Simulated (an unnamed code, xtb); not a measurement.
One start, two levels: LiO4, start arrangement: square pyramid, atoms in the order O-O-Li-O-O.

```xyz
5

O     -0.1271     0.6688    -0.9009
O     -1.1200     0.0451     0.1367
Li    -0.0103    -0.9601     0.5943
O      0.9826    -0.3364    -0.4432
O      0.2748     0.5825     0.6132
```
Charge 0, spin multiplicity 2.

With GFN2-xTB in xtb the first stationary point (minimum) lies 183.8 kcal/mol below the start; the atoms rearrange to a network that is planar, 5 bonds (1 Li with 2 neighbours, 4 O with 2 neighbours); point group C2v.

**Question.** What does B3LYP (VWN5)-D3(BJ)/def2-TZVP, unrestricted as run in the unnamed code give from the same start?

**Answer.** A different structure: the first stationary point (minimum) lies 222.3 kcal/mol below the start; the atoms rearrange to a network that is planar, 6 bonds (1 Li with 4 neighbours, 4 O with 2 neighbours); point group C2v.
Bond lengths (Å): O1–O2 1.252, O1–Li3 1.973, O2–Li3 1.973, Li3–O4 1.845, Li3–O5 1.845, O4–O5 1.291; angles (°): O2–O1–Li3 71.5, O1–O2–Li3 71.5, O1–Li3–O2 37.0, O1–Li3–O4 141.0, O1–Li3–O5 178.0, O2–Li3–O4 178.0, O2–Li3–O5 141.0, O4–Li3–O5 40.9, Li3–O4–O5 69.5, Li3–O5–O4 69.5. The multiplicity was held at 2; other spin states were not compared, and one may lie lower.
GFN2-xTB: This xTB method has no spin polarisation; the multiplicity only sets the occupations.
B3LYP (VWN5)-D3(BJ): <S²> is 1.77 against 0.75 for a pure state, so the energy is that of a mixture of spin states. Bonds are judged by distance (1.2 times the sum of covalent radii, 1.32 for bridging hydrogen, 1.5 where pieces are held stiffly; atoms across a flat four-ring of two O, N, S or halogen bridges, and doubly bridged s-block atoms, are not joined).
